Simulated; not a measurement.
C$_{2}$H$_{4}$AlN, SMILES `C[C]1=[N][AlH]1`. The species carries charge 0 and has multiplicity 1.

```
atom    x (Å)    y (Å)    z (Å)
  C1   0.4980  -1.2150   0.1965
  C2  -0.1064   0.1329   0.0571
  N3  -0.9338   0.7263   0.8502
 Al4  -0.5547   1.8074  -0.5761
  H5   1.5877  -1.1347   0.2254
  H6   0.1383  -1.6990   1.1091
  H7   0.2477  -1.8295  -0.6721
  H8  -0.8767   3.2115  -1.1900
```

Question: What are the harmonic wavenumbers in cm⁻¹ at PBE0-D4/def2-TZVP (finite differences of forces, unscaled)? (An estimate is asked.)

Answer: the program gave: 125, 293, 313, 368, 451, 625, 727, 972, 995, 1164, 1371, 1451, 1454, 1572, 2000, 3037, 3123, 3127.

Question: Is this a minimum?

Answer: Yes, all 18 modes are real.

Question: Give the ideal-gas thermochemistry at 298.15 K and 1 bar (rigid rotor, harmonic oscillator; point group Cs, symmetry number 1).

Answer: Zero-point energy 138.6 kJ/mol; H(298) − E = 155.0 kJ/mol; entropy 300.4 J/(mol·K), of which translation 161.7, rotation 102.3, vibration 36.4; G(298) − E = 65.5 kJ/mol.

Question: And at 400, 500, 600, 800 and 1000 K?

Answer: 
| T (K) | H − E (kJ/mol) | S (J/mol/K) | G − E (kJ/mol) |
| --- | --- | --- | --- |
| 400 | 164.0 | 326.1 | 33.6 |
| 500 | 174.1 | 348.6 | -0.2 |
| 600 | 185.3 | 368.9 | -36.1 |
| 800 | 210.3 | 404.8 | -113.6 |
| 1000 | 238.0 | 435.7 | -197.7 |

Wall-clock times of runs on this molecule (8 atoms): PBE0-D4/def2-TZVP relaxation, 44 s; PBE0-D4/def2-TZVP vibrational analysis, 80 s. They ran on 2 threads of Arm Neoverse V2. The hosts were shared with other jobs. The program was a development build.
